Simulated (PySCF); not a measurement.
# Potential energy of AcP along the bond

Set-up: PySCF, spin-free X2C with a Gaussian nucleus, basis sets Ac ANO-RCC-VDZP, P ANO-RCC-VDZP. Energies in eV from Ac (6d1 7s2) + P in their ground configurations at the same level. State: singlet, about 0.1 electrons in the 5f shell (Mulliken).

Curves on a restricted Hartree–Fock reference rise too fast on stretching and do not dissociate correctly.

```json
{"R (Å)": "2.174", "LDA": "-2.424", "PBE": "-1.655", "RHF-CCSD(T)": ""}
{"R (Å)": "2.275", "LDA": "-3.267", "PBE": "-2.539", "RHF-CCSD(T)": "-1.453"}
{"R (Å)": "2.376", "LDA": "-3.739", "PBE": "-3.046", "RHF-CCSD(T)": "-2.032"}
{"R (Å)": "2.452", "LDA": "-3.911", "PBE": "-3.243", "RHF-CCSD(T)": "-2.278"}
{"R (Å)": "2.528", "LDA": "-3.966", "PBE": "-3.319", "RHF-CCSD(T)": "-2.400"}
{"R (Å)": "2.604", "LDA": "-3.930", "PBE": "-3.304", "RHF-CCSD(T)": "-2.425"}
{"R (Å)": "2.705", "LDA": "-3.777", "PBE": "-3.175", "RHF-CCSD(T)": "-2.345"}
{"R (Å)": "2.831", "LDA": "-3.473", "PBE": "-2.898", "RHF-CCSD(T)": "-2.133"}
{"R (Å)": "2.983", "LDA": "-3.015", "PBE": "-2.468", "RHF-CCSD(T)": "-1.814"}
{"R (Å)": "3.185", "LDA": "-2.346", "PBE": "-1.830", "RHF-CCSD(T)": ""}
```

**Question.** Put a parabola through the three lowest points of the LDA curve and estimate Re, k and ωe (reduced mass 27.26 u; 1 eV/Å² = 0.16022 mdyn/Å; ωe = 1302.8·√(k/μ) cm⁻¹).

**Answer.** Through R = 2.452, 2.528, 2.604 Å the second-order coefficient is 7.88 eV/Å², so Re ≈ 2.536 Å, k ≈ 2.52 mdyn/Å and ωe ≈ 396 cm⁻¹. A polynomial fit of higher order to the unrounded LDA energies gives Re = 2.532 Å, k = 2.48 mdyn/Å, ωe = 393 cm⁻¹; anharmonicity and rounding make the difference.

The higher-order fit for each curve: LDA: Re = 2.532 Å, ωe = 393 cm⁻¹, De = 3.97 eV; PBE: Re = 2.550 Å, ωe = 385 cm⁻¹, De = 3.32 eV; RHF-CCSD(T): Re = 2.588 Å, ωe = 369 cm⁻¹, De = 2.43 eV.

Correlated steps freeze 39 core orbitals. Correlated levels converge slowly with the basis: in double zeta they bind strong bonds too weakly, by up to about 1 eV, and carry superposition errors of some tenths. Spin–orbit coupling is left out, which matters for elements this heavy, above all for dissociation energies. Where the molecule has an RHF reference, its open-shell atoms are computed with UHF. The CCSD T1 diagnostic is raised, a sign that a single reference may not be enough here.
